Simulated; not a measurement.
Reactions of ClH6NSi2 (`N[SiH2][SiH2]Cl`).

Isolated molecules relaxed with PBE0-D4/def2-TZVP; ΔE leaves out vibrations. CCSD(T)/CBS is the MP2 limit (def2-TZVPP, def2-QZVPP) plus CCSD(T) − MP2 in def2-TZVPP, frozen cores. This one scheme is used for every species, atoms too. No spin–orbit coupling; open shells (•) take unrestricted orbitals. Spin–orbit coupling would lower the free atoms: a little for Cl, Si. Each species was taken in one conformer, which may not be the lowest.

Problem. Order these by ΔE at CCSD(T)/CBS, lowest first. (An estimate is asked.)
A. `N[SiH2][SiH2]Cl` + `CO[SiH2]N` → `CO[SiH2]N[SiH2]Cl` + `N[SiH3]`
B. `N[SiH2][SiH2]Cl` + H₂ → `N[SiH2][SiH3]` + HCl
C. `N[SiH2][SiH2]Cl` + `CC(N)=O` → `CC(=O)N[SiH2]Cl` + `N[SiH3]`
D. `N[SiH2][SiH2]Cl` + `N[SiH3]` → `[SiH3]N[SiH2][SiH2]Cl` + NH₃
E. `N[SiH2][SiH2]Cl` + CH₃NH₂ → `CN[SiH2][SiH2]N` + HCl
F. `N[SiH2][SiH2]Cl` → Cl• + 6 H• + N• + 2 Si•
G. `N[SiH2][SiH2]Cl` + H₂O → `O[SiH2][SiH2]Cl` + NH₃
H. `N[SiH2][SiH2]Cl` + SiH₄ → `N[SiH2][SiH2][SiH3]` + HCl

Solution. A (-0.80 eV), C (-0.72 eV), G (-0.39 eV), D (-0.14 eV), E (+0.56 eV), B (+0.77 eV), H (+0.89 eV), F (+32.30 eV).

Largest T1 diagnostic: 0.014, for `CC(N)=O`.

Wall-clock times of runs on species here: PBE0-D4/def2-TZVP relaxation (17 runs), 0.15 s to 2 min each. They ran on 2 to 4 threads of various AMD EPYC, Arm Neoverse and Intel Xeon processors (where recorded), plus one NVIDIA H100 GPU for 4 of the runs. Some shared hosts and GPUs; development build.
